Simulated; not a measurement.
Results of a calculation; reference values are marked as such.
Species: Tl+. Configuration: [Hg].

Code: a radial shooting solver on a logarithmic mesh with Libxc functionals. Model: non-relativistic Kohn-Sham, PBEsol, spin-unpolarised, spherical densities, point nucleus; relativity is left out, which matters for an element this heavy.

Energy parts (hartree):
total: -18960.8624
kinetic: 18955.9769
electron-nucleus: -45121.6284
Hartree: 7555.9099
exchange-correlation: -351.1209

Orbitals (lengths in bohr, moments of r in powers of bohr; <r^-3> diverges for s and p1/2; r(max) is where P^2 peaks; r(90%) holds 90 % of the orbital's charge):
| orbital | occ. | eigenvalue (hartree) | <r^2> | r(90%) | <r^-3> | r(max) |
|---|---|---|---|---|---|---|
| 1s | 2 | -2828.912 | 0.0004668 | 0.0332 | - | 0.01241 |
| 2s | 2 | -475.3468 | 0.007246 | 0.120 | - | 0.06738 |
| 2p | 6 | -457.5528 | 0.005340 | 0.107 | 18860 | 0.05223 |
| 3s | 2 | -112.8116 | 0.04467 | 0.289 | - | 0.1838 |
| 3p | 6 | -104.3625 | 0.04105 | 0.280 | 4134 | 0.1727 |
| 3d | 10 | -88.58028 | 0.03152 | 0.254 | 739.4 | 0.1355 |
| 4s | 2 | -24.75605 | 0.2120 | 0.620 | - | 0.4085 |
| 4p | 6 | -21.06957 | 0.2167 | 0.632 | 989.0 | 0.4071 |
| 4d | 10 | -14.26934 | 0.2257 | 0.658 | 157.4 | 0.3985 |
| 4f | 14 | -5.08637 | 0.2502 | 0.725 | 35.44 | 0.3529 |
| 5s | 2 | -4.06977 | 1.064 | 1.39 | - | 0.8941 |
| 5p | 6 | -2.85676 | 1.246 | 1.52 | 177.8 | 0.9430 |
| 5d | 10 | -0.93168 | 2.141 | 2.06 | 17.81 | 1.105 |
| 6s | 2 | -0.51123 | 8.089 | 3.91 | - | 2.307 |

The highest occupied level is 6s at -13.911 eV. Virial ratio -V/T = 2.00026. Summed over all electrons, <r^2> = 55.37 bohr^2, which gives a Langevin (diamagnetic) susceptibility term of -43.9 x 10^-6 cm^3/mol.

Time and hardware: the run behind this took 0.12 s of wall time on one thread (processor not recorded).
